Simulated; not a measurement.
The numbers below are computed, except where a source is named.
Polarisability of the fermium ion Fm3+, [Rn] 5f11, at imaginary frequency. Level of theory: scalar-relativistic Kohn-Sham, exchange-only LDA, spin-polarised, spherical densities, finite nucleus; open shells are filled with parallel spins first (spin-orbit coupling, left out, can overturn this in heavy ions); Fermi nuclear charge, rms radius 5.89 fm (estimated from 0.836 A^(1/3) + 0.57 fm) (a radial shooting solver on a logarithmic mesh with Libxc functionals). Response by self-consistent Sternheimer equations with the Hartree and adiabatic exchange-only LDA kernel, the relativistic mass of each level held fixed and spin-orbit coupling left out.

w (hartree),alpha1(iw) (bohr^3)
0.00266,7.039
0.0143,7.037
0.0360,7.027
0.0697,6.994
0.118,6.914
0.186,6.749
0.280,6.456
0.413,5.998
0.605,5.353
0.892,4.496
1.35,3.433
2.12,2.280
3.59,1.246
6.94,0.5003
17.5,0.1145

Static values: alpha1 = 7.039 bohr^3 (1.043 angstrom^3; uncoupled 15.65). C6 = 49.54, triple-dipole C9 = 235.5 atomic units. One-pole (London) frequency 4 C6 / (3 alpha1^2) = 1.333 hartree, against 1.189 for minus the highest occupied eigenvalue.

Cost: the run behind this took 2 s (wall time) on one thread (processor not recorded).
